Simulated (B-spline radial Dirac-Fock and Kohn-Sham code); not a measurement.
**How the binding energies of Ds⁹⁸⁺ add up**

System: darmstadtium as Ds⁹⁸⁺, configuration [Ne] 3s2 (predicted ground configuration); nuclear rms radius 6.0522 fm (A = 282).

Model: relaxed Dirac-Fock hole states (ΔSCF) with Breit and QED corrections and a finite nucleus. Program: an atomic code on a B-spline grid. Correlation energy is missing from these numbers. Energies are counted from the vacuum level.

All terms are in eV, carry their sign (relaxation lowers the binding energy) and add up to the binding energy; ⟨r⟩ is the mean radius of the orbital in the initial state.

```
  subshell  −ε (Koopmans)  relaxation    Breit  self-energy  vacuum polarisation  binding energy  ⟨r⟩ (bohr)
    K (1s)       194624.4      -40.18  -881.47      -749.88               252.92        193205.8       0.010
   L1 (2s)        47873.3       -5.60  -116.42      -145.61                49.17         47654.9       0.041
L2 (2p1/2)        46956.8       -9.78  -200.69       -31.75                11.78         46726.4       0.032
L3 (2p3/2)        36915.0       -4.52   -80.01       -14.81                -0.98         36814.7       0.045
   M1 (3s)        19194.7       -0.39   -30.54       -38.50                13.48         19138.7       0.104
```

For the deepest level, K (1s), the Breit terms make up -0.456 % of the binding energy, QED -0.257 % and orbital relaxation -0.021 %.

Spin-orbit splittings: 2p 9911.6 eV.

Going to the tabulated ground configuration of the next ion removes an electron from M1 (3s), computed at 19138.7 eV. NIST lists 19100 ± 500 eV as the ionisation energy of this species (theoretical), -38.72 eV from the computed value, within the stated uncertainty.
